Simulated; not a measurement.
The gradient vanishes at this geometry of Ge2H4O2 (point group Cs).

```xyz
8

Ge     1.4748    -0.1925     0.0577
Ge    -0.9370    -0.4542    -0.3570
O     -1.4119     1.0798     0.4451
O      1.6635     1.2509     0.8787
H      2.7060    -1.0898    -0.3019
H     -1.3308    -0.4298    -1.8562
H     -1.5800    -1.6668     0.3633
H     -0.5845     1.5024     0.7702
```
Charge 0, spin multiplicity 1.

Is this stationary point a minimum or a saddle point for PBE/def2-TZVP, restricted? Give the evidence from the Hessian.

Minimum. Harmonic wavenumbers (cm⁻¹): 64, 92, 206, 242, 323, 430, 457, 625, 631, 676, 695, 834 (the lowest ones). Another start of this set ends 42.5 kcal/mol lower at this level (bonds 3 Ge–H, 3 Ge–O, 1 H–O; Cs).
